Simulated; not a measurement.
Born–Oppenheimer molecular dynamics of Cl$_{2}$H$_{4}$SSi (8 atoms, charge 0, multiplicity 1). It starts at the highest image of a converged band. Of that band: Neighbouring images differ by up to 3.4 eV, so the band resolves the path poorly. A vibrational analysis at the climbing image gives one clearly imaginary mode, 1996i cm⁻¹: a first-order saddle point.

Level of theory: RHF/6-31G*.

| Property | Result |
| --- | --- |
| ensemble | NVE (velocity Verlet) |
| time step | 0.5 fs |
| steps asked | 200 |
| starting velocities drawn for | 300 K |
| seed | 6459 |

First frame:

```xyz
8
Properties=species:S:1:pos:R:3
Si 0.225 0.203 0.005
H -0.135 0.013 1.629
Cl 2.005 -0.343 -0.891
Cl -1.118 1.452 -0.918
H -0.463 -1.084 -0.141
S 1.246 2.122 1.158
H 2.411 1.585 1.505
H 0.329 0.847 1.771
```

**Question.** What does the run give?

**Answer.** The run went to its last step.

* steps done: 200
* time covered: 100 fs
* mean temperature over the second half: 3881 K
* spread of the potential energy over the second half: 33.7 meV per atom
* mean potential energy of the second half above the start: -347.3 meV per atom

The conserved energy stayed within 0.82 meV per atom of its start (net change 0.041 meV per atom), so the integration is sound. The kinetic energy rose, since the run started high on the potential surface and went downhill. It ends in pieces (Cl2H2Si + H2S), so much of that is their flight and rotation, not heat. A run of 0.1 ps of so small a system gives no equilibrium averages. The orbitals stay closed-shell, which can raise the energy where a bond breaks towards radicals; this wasn't checked here.

**Question.** What happens to the structure?

**Answer.** Between its relaxed ends the band would form Si1–S6, H2–H8 and break Si1–H2, S6–H8. These pairs go: Si1–S6 2.46 → 5.74 Å, H2–H8 0.96 → 6.40 Å, Si1–H2 1.67 → 1.50 Å, S6–H8 1.69 → 1.21 Å. In the last frame they stand as before the step (other bonds may differ from the relaxed reactants and products). It ends as Cl2H2Si + H2S. Pairs count as bonded within 1.25 times the sum of covalent radii (0.12 Å more for H–H). The details hang on the random start.

**Question.** How do temperature and energy run in time?

**Answer.** 
```tsv
time (fs)	T (K)	potential energy less start (eV)	conserved less start (meV/atom)
0.0	300	0.000	0.00
5.0	228	0.057	0.14
10.0	1352	-0.820	-0.51
15.0	2413	-1.641	-0.30
20.0	2590	-1.776	0.01
25.0	3118	-2.183	0.33
30.0	3051	-2.133	0.03
35.0	4190	-3.022	-0.62
40.0	4133	-2.976	-0.42
45.0	3471	-2.459	0.03
50.0	3739	-2.663	0.49
55.0	3520	-2.495	0.22
60.0	4491	-3.255	-0.64
65.0	4549	-3.300	-0.63
70.0	3617	-2.572	0.08
75.0	3365	-2.374	0.41
80.0	3355	-2.369	0.11
85.0	4512	-3.274	-0.82
90.0	4174	-3.007	-0.31
95.0	3594	-2.555	0.01
100.0	3610	-2.567	0.04
```

Run time: 4.3 min on 1 thread of Intel(R) Xeon(R) 6975P-C (Granite Rapids) (shared host), peak memory 0.18 GiB.
